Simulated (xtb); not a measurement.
H$_{2}$Sb, charge +1, singlet, at a GFN2-xTB geometry (a state made from the parent by changing its charge), atoms displaced at random by about 0.06 Å a coordinate; GFN2-xTB (xtb 6.7.1).

A correct input:

xtb was given this input:
```
$ xtb mol.xyz --gfn 2 --chrg 1 --uhf 0 --ohess --json

# file mol.xyz
3

Sb    -0.02459585     0.03165429    -0.11036430
H     -1.16472924    -1.18963864     0.01398205
H      1.06721550    -1.24757162    -0.12819119
```

It converges to -2.73724 Eh.

Edit:
```diff
-$ xtb mol.xyz --gfn 2 --chrg 1 --uhf 0 --ohess --json
+$ xtb mol.xyz --gfn 2 --chrg 1 --uhf 0 --hess --json
```

Problem. What does the program do after this edit?

Solution. --hess was run on a geometry that wasn't optimised. The run ends without an error, but with the wrong result: -2.73601 Eh against -2.73724 Eh for the correct input (0.77 kcal/mol). Signs: gap 2.24 eV in place of 2.08 eV; gradient norm 0.014 Eh/bohr in place of 0.000 Eh/bohr.

Edit:
```diff
-$ xtb mol.xyz --gfn 2 --chrg 1 --uhf 0 --ohess --json
+$ xtb mol.xyz --gfn 3 --chrg 1 --uhf 0 --ohess --json
```

Problem. What does the program do after this edit?

Solution. --gfn 3 names no method. The program accepts it and gives the same energy as the correct input, -2.73724 Eh, so here the slip does no harm.

Edit:
```diff
-$ xtb mol.xyz --gfn 2 --chrg 1 --uhf 0 --ohess --json
+$ xtb mol.xyz --gfn 2 --chrg 1 --uhf 0 --ohess --optimise --json
```

Problem. What does the program do after this edit?

Solution. An option is misspelt. The program ignores the option; the run is otherwise unchanged.
